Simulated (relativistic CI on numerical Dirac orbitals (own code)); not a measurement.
**What each ingredient does to the levels of Cf51+**

Base calculation: Dirac-Coulomb-Breit CI, separate exchange-only KLI orbitals for each configuration, model QED (radiative potential, 1s self-energy scaled to tabulated hydrogen-like ionisation energies), unscaled Slater integrals.

Configuration list (outside the closed core [Ar] 3d10): 4s2.4p6.4d10.4f, 4s2.4p6.4d9.4f2, 4s2.4p5.4d10.4f2, 4s2.4p6.4d10.5s, 4s2.4p6.4d10.5p, 4s2.4p4.4d10.4f3, 4s.4p6.4d10.4f2, 4s2.4p6.4d9.4f.5s, 4s2.4p6.4d10.5d, 4s2.4p6.4d8.4f2.5s, 4s2.4p6.4d9.5s2, 4s2.4p6.4d10.5f, 4s2.4p6.4d9.4f.5p, 4p6.4d10.4f3, 4s2.4p6.4d9.5s.5p, 4s2.4p6.4d10.5g. Levels of other configurations are missing.

Variants: (1) one mean potential for all configurations. Shifts of the energy above 4s2.4p6.4d10.4f 2F°_5/2, in cm⁻¹, for the lowest level and the first level of each name with at least 55 % of one term (blank where a level changes its place among those of its configuration and J or its character, or is not in the variant):

```csv
Level,Base,Δ(1)
4s2.4p6.4d10.4f 2F°_5/2,0,0
4s2.4p6.4d10.4f 2F°_7/2,178684,+55
4s2.4p6.4d9.4f2 4F_3/2,2533159,-1946
4s2.4p6.4d9.4f2 4P_1/2,2662423,-1921
4s2.4p6.4d9.4f2 4K_15/2,2732045,-1973
4s2.4p6.4d9.4f2 2L_17/2,2781256,-1952
4s2.4p6.4d9.4f2 2D_3/2,2793296,-1949
4s2.4p6.4d9.4f2 4K_17/2,2912960,-1984
```

At this charge energies of transitions that change n are usually good to better than 1 %, and those within a shell (Δn = 0) to a few per cent.

Ionisation energy from the two ground configurations alone: base 2784.48 eV. The NIST ASD value (theoretical) is 2750 eV.

LS names give the leading component of a level, which can be under half, so a name can repeat, a term be missing and a line seem to break the LS rules.

Of two timed runs behind this, the shorter needed 1.3 s of wall time and the longer 2 s, on one thread (processor not recorded).
